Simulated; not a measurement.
The numbers below are computed, except where a source is named.
All-electron atom: Mc I in [Rn] 5f14 6d10 7s2 7p3 (a chosen configuration; the ground configuration is not known).

Code: a radial shooting solver on a logarithmic mesh with Libxc functionals. Model: scalar-relativistic Kohn-Sham, SCAN, spin-polarised, spherical densities, finite nucleus; open shells are filled with parallel spins first (spin-orbit coupling, left out, can overturn this in heavy ions); meta-GGA in the generalised Kohn-Sham scheme; Fermi nuclear charge, rms radius 6.1 fm (estimated from 0.836 A^(1/3) + 0.57 fm).

Energy parts (eV):
| part | energy |
|---|---|
| total | -1372385.11 |
| kinetic | 1862606.16 |
| electron-nucleus | -3698590.24 |
| Hartree | 483170.35 |
| exchange-correlation | -19571.39 |

Orbitals (lengths in bohr, moments of r in powers of bohr):
| orbital | occ. | eigenvalue (eV) | <1/r> |
|---|---|---|---|
| 1s up | 1 | -207047.6 | 201.3 |
| 1s down | 1 | -207047.6 | 201.3 |
| 2s up | 1 | -42784.40 | 47.52 |
| 2s down | 1 | -42784.39 | 47.52 |
| 2p up | 3 | -31477.00 | 32.57 |
| 2p down | 3 | -31476.98 | 32.57 |
| 3s up | 1 | -11567.90 | 16.77 |
| 3s down | 1 | -11567.87 | 16.77 |
| 3p up | 3 | -8558.022 | 12.77 |
| 3p down | 3 | -8557.999 | 12.77 |
| 3d up | 5 | -6830.178 | 11.41 |
| 3d down | 5 | -6830.157 | 11.41 |
| 4s up | 1 | -3364.545 | 7.294 |
| 4s down | 1 | -3364.523 | 7.294 |
| 4p up | 3 | -2391.256 | 5.830 |
| 4p down | 3 | -2391.240 | 5.830 |
| 4d up | 5 | -1731.977 | 5.192 |
| 4d down | 5 | -1731.956 | 5.192 |
| 4f up | 7 | -1135.274 | 4.816 |
| 4f down | 7 | -1135.249 | 4.816 |
| 5s down | 1 | -900.9363 | 3.453 |
| 5s up | 1 | -900.9260 | 3.454 |
| 5p down | 3 | -576.3626 | 2.795 |
| 5p up | 3 | -576.2873 | 2.796 |
| 5d down | 5 | -332.9727 | 2.397 |
| 5d up | 5 | -332.9065 | 2.398 |
| 6s down | 1 | -175.4999 | 1.594 |
| 6s up | 1 | -175.2020 | 1.597 |
| 5f up | 7 | -112.2357 | 1.975 |
| 5f down | 7 | -112.2022 | 1.975 |
| 6p down | 3 | -86.2423 | 1.217 |
| 6p up | 3 | -85.6319 | 1.221 |
| 6d down | 5 | -21.8302 | 0.8862 |
| 6d up | 5 | -21.7265 | 0.8745 |
| 7s up | 1 | -18.8483 | 0.6076 |
| 7s down | 1 | -17.6817 | 0.6351 |
| 7p up | 3 | -5.2262 | 0.3900 |

The highest occupied level is 7p up at -5.226 eV. Spin moment in Bohr magnetons: 3. The density falls to 0.001 e/bohr^3 at r = 4.86 bohr. The electron density at the nucleus is 5.382e+07 e/bohr^3 (large components only). Summed over all electrons, <r^2> = 93.67 bohr^2, which gives a Langevin (diamagnetic) susceptibility term of -74.2 x 10^-6 cm^3/mol.

Time and hardware: the calculation behind this took 0.57 s (wall time) on one thread (processor not recorded).
